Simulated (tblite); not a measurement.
Species: C6H12GaN.
SMILES with atom numbers: `[CH3:1][C:2]#[N+:3][GaH2-:4][C@@H:5]1[CH2:6][C@@H:7]1[CH3:8]` (hydrogens: H9, H10, H11 on C1; H12, H13 on Ga4; H14 on C5; H15, H16 on C6; H17 on C7; H18, H19, H20 on C8)
Bond orders are those of one Lewis drawing.

Computed with GFN2-xTB (tblite), gas phase: L-BFGS steps from a force-field or distance-geometry start until the largest atomic force falls under 0.01 eV/Å.

Step 39: E = -626.2583 eV
```
atom  x, y, z in Å  |  force x, y, z in eV/Å
C1      4.1193   -1.5864   -0.9693    0.005  -0.002   0.008
C2      2.9658   -0.8709   -0.5336   -0.041   0.017   0.021
N3      2.0386   -0.2950   -0.1766    0.022  -0.047  -0.010
Ga4     0.4801    0.6482    0.7071    0.009   0.046   0.018
C5     -0.8927    0.7309   -0.7376   -0.021  -0.035  -0.051
C6     -2.0197    1.7331   -0.5330    0.009   0.018  -0.010
C7     -2.3251    0.2770   -0.6164   -0.022   0.010  -0.003
C8     -2.8077   -0.4266    0.6259    0.007  -0.013   0.020
H9      4.5839   -1.0717   -1.8093   -0.010   0.043  -0.013
H10     3.8376   -2.5924   -1.2788   -0.036  -0.011   0.007
H11     4.8330   -1.6506   -0.1481    0.008   0.003   0.014
H12     1.2696    1.9569    0.9568    0.013  -0.014   0.025
H13     0.4460   -0.2805    1.9419   -0.002  -0.038  -0.007
H14    -0.5231    0.7206   -1.7683   -0.004  -0.004  -0.011
H15    -2.1130    2.2004    0.4417    0.000   0.011   0.018
H16    -2.3083    2.3807   -1.3491    0.003   0.007  -0.039
H17    -2.8069   -0.0681   -1.5274   -0.009   0.008   0.004
H18    -3.8394   -0.1475    0.8462    0.006  -0.025  -0.004
H19    -2.7615   -1.5093    0.5074    0.037   0.018   0.005
H20    -2.1818   -0.1380    1.4755    0.026   0.008   0.007
```

Step 40: E = -626.2589 eV
```
atom  x, y, z in Å  |  force x, y, z in eV/Å
C1      4.1199   -1.5867   -0.9700    0.000   0.000   0.009
C2      2.9654   -0.8713   -0.5353   -0.042   0.013   0.017
N3      2.0367   -0.2968   -0.1799    0.036  -0.048  -0.011
Ga4     0.4817    0.6499    0.7094   -0.018   0.008   0.007
C5     -0.8927    0.7322   -0.7361   -0.025  -0.016  -0.048
C6     -2.0227    1.7332   -0.5343    0.047   0.031  -0.006
C7     -2.3251    0.2775   -0.6154   -0.012   0.002  -0.014
C8     -2.8081   -0.4254    0.6265    0.003  -0.019   0.034
H9      4.5853   -1.0726   -1.8104   -0.014   0.042  -0.003
H10     3.8389   -2.5931   -1.2801   -0.035  -0.003   0.015
H11     4.8328   -1.6500   -0.1476    0.002   0.002   0.003
H12     1.2734    1.9543    0.9617    0.025   0.007   0.027
H13     0.4478   -0.2843    1.9418   -0.003  -0.027  -0.017
H14    -0.5220    0.7213   -1.7672   -0.013  -0.004   0.009
H15    -2.1173    2.2010    0.4397    0.000   0.020   0.023
H16    -2.3091    2.3801   -1.3518   -0.003   0.004  -0.037
H17    -2.8056   -0.0682   -1.5260   -0.018  -0.009  -0.016
H18    -3.8428   -0.1524    0.8412    0.012  -0.028  -0.003
H19    -2.7538   -1.5082    0.5106    0.035   0.024   0.010
H20    -2.1878   -0.1299    1.4781    0.022   0.002   0.001
```

Step 41: E = -626.2594 eV
```
atom  x, y, z in Å  |  force x, y, z in eV/Å
C1      4.1200   -1.5867   -0.9700   -0.004   0.002   0.004
C2      2.9648   -0.8719   -0.5350   -0.020  -0.004   0.003
N3      2.0351   -0.2991   -0.1798    0.023  -0.031  -0.003
Ga4     0.4816    0.6528    0.7108   -0.048  -0.038  -0.012
C5     -0.8932    0.7316   -0.7381   -0.010   0.007  -0.025
C6     -2.0233    1.7337   -0.5360    0.064   0.039  -0.002
C7     -2.3257    0.2785   -0.6145   -0.005  -0.007  -0.021
C8     -2.8068   -0.4252    0.6274    0.013  -0.002  -0.001
H9      4.5850   -1.0724   -1.8111   -0.020   0.037   0.013
H10     3.8390   -2.5932   -1.2811   -0.029   0.010   0.024
H11     4.8326   -1.6494   -0.1469   -0.003  -0.001  -0.010
H12     1.2745    1.9529    0.9674    0.036   0.029   0.026
H13     0.4469   -0.2859    1.9417   -0.005  -0.018  -0.026
H14    -0.5229    0.7198   -1.7695   -0.017  -0.006   0.020
H15    -2.1172    2.2014    0.4380    0.004   0.030   0.022
H16    -2.3097    2.3800   -1.3543   -0.005  -0.001  -0.028
H17    -2.8075   -0.0659   -1.5239   -0.028  -0.027  -0.040
H18    -3.8411   -0.1561    0.8409   -0.034  -0.014   0.008
H19    -2.7489   -1.5064    0.5111    0.039  -0.021   0.007
H20    -2.1885   -0.1280    1.4779    0.049   0.015   0.038
```

Task: Estimate the geometry and energy of step 42. (The exact step hangs on the optimiser's Hessian estimate; all steps are aligned on step 41, rigid shifts and turns removed.)

Result: E = -626.2599 eV, largest force 0.115 eV/Å
```
atom  x, y, z in Å  |  force x, y, z in eV/Å
C1      4.1214   -1.5873   -0.9716   -0.013   0.010  -0.002
C2      2.9640   -0.8732   -0.5393    0.017  -0.031  -0.014
N3      2.0314   -0.3034   -0.1881   -0.001  -0.005   0.012
Ga4     0.4839    0.6550    0.7159   -0.074  -0.084  -0.027
C5     -0.8940    0.7346   -0.7344   -0.008   0.042   0.018
C6     -2.0280    1.7355   -0.5385    0.073   0.028   0.002
C7     -2.3260    0.2789   -0.6134    0.009   0.008  -0.028
C8     -2.8086   -0.4223    0.6293    0.004  -0.001   0.034
H9      4.5872   -1.0725   -1.8131   -0.028   0.022   0.038
H10     3.8400   -2.5944   -1.2828   -0.015   0.028   0.033
H11     4.8321   -1.6483   -0.1458   -0.014  -0.004  -0.031
H12     1.2870    1.9470    0.9772    0.037   0.042   0.025
H13     0.4541   -0.2967    1.9405   -0.010   0.002  -0.041
H14    -0.5201    0.7229   -1.7645   -0.022  -0.009   0.021
H15    -2.1293    2.2042    0.4352    0.016   0.028  -0.011
H16    -2.3120    2.3785   -1.3610   -0.002  -0.014  -0.001
H17    -2.8036   -0.0692   -1.5235   -0.032  -0.035  -0.038
H18    -3.8520   -0.1677    0.8271    0.040  -0.038   0.012
H19    -2.7302   -1.5044    0.5201    0.028   0.028   0.029
H20    -2.2027   -0.1067    1.4858   -0.005  -0.017  -0.030
```

The energy changes by -0.0005 eV. The first-order estimate −F·Δx gives -0.0013 eV and the mean of the old and new forces, exact on a quadratic surface, -0.0005 eV. The step makes an angle of 82° with the force vector and moves no atom by more than 0.027 Å.

The cost below is that of the whole relaxation. Hardware: one thread, AMD EPYC (x86_64), shared host. Cost: 3.8 s of wall time.
